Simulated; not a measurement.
Energy difference R1 → P1 + 0.5 P2, each structure at its B3LYP-D3(BJ)/def2-TZVP stationary point, reached from a drawn start (curvature not checked).
R1: Cl6W (SMILES [Cl][W]([Cl])([Cl])([Cl])([Cl])[Cl]), charge 0, multiplicity 1.
P1, Cl5W (SMILES [Cl][W]([Cl])([Cl])([Cl])[Cl]) (charge 0, multiplicity 2):
```xyz
6

W      0.0409     0.0000     0.0000
Cl    -0.0039     0.0000     2.3277
Cl    -0.0039     0.0000    -2.3277
Cl     2.2873     0.0000     0.0000
Cl    -1.1603     1.9139     0.0000
Cl    -1.1603    -1.9139     0.0000
```
P2: Cl2 (SMILES ClCl), charge 0, multiplicity 1.

P less R. No zero-point or thermal terms; singlets are restricted closed shells; open shells are unrestricted; no spin–orbit coupling. The spin states of the d-block species are the ones drawn and need not be the lowest.

Frozen-core correlation throughout.

Run with Gaussian orbitals. All values are computed, each at the level named. Elements past Kr take the def2 small-core potentials, without spin–orbit coupling.

Total energies in hartree:

```tsv
structure	PBE/def2-TZVPP	B3LYP/def2-TZVPP	CCSD(T)/def2-SVP
R1	-2827.573371	-2828.727718	-2823.789931
P1	-2367.514039	-2368.484534	-2364.273603
P2	-920.021287	-920.422107	-918.959265
```

**Question.** Work out the reaction energy at each level in kcal/mol (1 hartree = 627.50947 kcal/mol), and say how far PBE/def2-TZVPP lies from CCSD(T)/def2-SVP.

**Answer.** 
- PBE/def2-TZVPP: (-2367.514039) + 0.5 × (-920.021287) − (-2827.573371) = 0.048688 hartree = 30.55 kcal/mol
- B3LYP/def2-TZVPP: (-2368.484534) + 0.5 × (-920.422107) − (-2828.727718) = 0.032130 hartree = 20.16 kcal/mol
- CCSD(T)/def2-SVP: (-2364.273603) + 0.5 × (-918.959265) − (-2823.789931) = 0.036695 hartree = 23.03 kcal/mol
PBE/def2-TZVPP less CCSD(T)/def2-SVP: 7.52 kcal/mol. CCSD(T)/def2-SVP is only the level counted from, and no exact or measured value. Its double-zeta basis is small for correlated energies, so the difference mixes the effects of method and basis and isn't a measure of PBE's own miss.
